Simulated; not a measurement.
Results of a calculation; reference values are marked as such.
He II, configuration 2s1 (not the ground configuration).

Code: a radial shooting solver on a logarithmic mesh with Libxc functionals. Model: scalar-relativistic Kohn-Sham, PBE, spin-polarised, spherical densities, point nucleus; open shells are filled with parallel spins first.

Energy parts (hartree):
| part | energy |
|---|---|
| total | -0.51873 |
| kinetic | 0.51445 |
| electron-nucleus | -1.01439 |
| Hartree | 0.15518 |
| exchange-correlation | -0.17396 |

Orbitals (lengths in bohr, moments of r in powers of bohr):
orbital,occ.,eigenvalue (hartree),<r^2>,<1/r>,<r>
1s up,0,-1.96452,0.6706,2.133,0.7062
2s up,1,-0.41226,9.828,0.5072,2.907
2p up,0,-0.38316,8.001,0.4769,2.594

The highest occupied level is 2s up at -11.218 eV. The configuration is held as typed, so some empty levels lie below it. Summed over all electrons, <r^2> = 9.828 bohr^2, which gives a Langevin (diamagnetic) susceptibility term of -7.78 x 10^-6 cm^3/mol. Spin moment in Bohr magnetons: 1.

Cost: the run behind this took 0.06 s of wall time on one thread (processor not recorded).
